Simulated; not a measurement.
The numbers below are computed, except where a source is named.
Problem. The curium ion Cm+, configuration [Rn] 5f7 6d1 7s0.5 7p0.5 (fractional occupations, a model configuration). Level of theory: scalar-relativistic Kohn-Sham, LDA (Slater exchange, Perdew-Wang correlation), spin-polarised, spherical densities, finite nucleus; open shells are filled with parallel spins first (spin-orbit coupling, left out, can overturn this in heavy ions); Fermi nuclear charge, rms radius 5.8153 fm (a radial shooting solver on a logarithmic mesh with Libxc functionals). Some entries of the table are withheld. Estimate them.

orbital,occ.,eigenvalue (hartree),<r> (bohr),<1/r> (bohr^-1)
1s up,1,-4726.534,0.01281,132.5
1s down,1,-4726.534,0.01281,132.5
2s up,1,-898.8854,0.05374,31.27
2s down,1,-898.8830,0.05374,31.27
2p up,3,-736.0236,0.05066,25.51
2p down,3,-736.0214,0.05066,25.51
3s up,1,-230.3651,0.1388,11.48
3s down,1,-230.3351,0.1388,11.48
3p up,3,-185.5992,0.1439,9.875
3p down,3,-185.5680,0.1439,9.876
3d up,5,-149.1034,0.1312,9.117
3d down,5,-149.0780,0.1312,9.117
4s up,1,-60.40617,0.2991,5.028
4s down,1,-60.38357,0.2991,5.028
4p up,3,-45.79823,0.3240,4.374
4p down,3,-45.77718,0.3240,4.374
4d up,5,-31.93358,0.3353,3.950
4d down,5,-31.91041,0.3352,3.951
4f up,7,-17.55460,0.3276,3.613
4f down,7,-17.52256,0.3275,3.613
5s up,1,-14.01755,0.6137,2.303
5s down,1,-13.91855,0.6123,2.311
5p up,3,-9.39433,0.6930,1.974
5p down,3,-9.27112,0.6911,1.981
5d up,5,-4.75935,0.8056,1.650
5d down,5,-4.61533,0.8033,1.656
6s up,1,-2.37585,1.340,0.9890
6s down,1,-2.23611,1.351,0.9795
6p up,3,-1.26277,1.668,0.7765
6p down,3,-1.15086,1.694,0.7625
5f up,7,(1),1.213,(2)
5f down,0,(3),1.249,(4)
7s up,0.5,-0.40873,3.450,0.3626
7s down,0,-0.35176,3.581,0.3499
6d up,1,-0.34135,2.730,(5)
6d down,0,-0.27223,2.889,(6)
7p up,0.5,-0.23403,4.629,0.2675
7p down,0,-0.19436,4.992,0.2475

Solution. 
(1) 5f up eigenvalue (hartree): -0.56890
(2) 5f up <1/r> (bohr^-1): 1.098
(3) 5f down eigenvalue (hartree): -0.42427
(4) 5f down <1/r> (bohr^-1): 1.080
(5) 6d up <1/r> (bohr^-1): 0.4670
(6) 6d down <1/r> (bohr^-1): 0.4427

The run behind this took 0.47 s of wall time on one thread (processor not recorded).
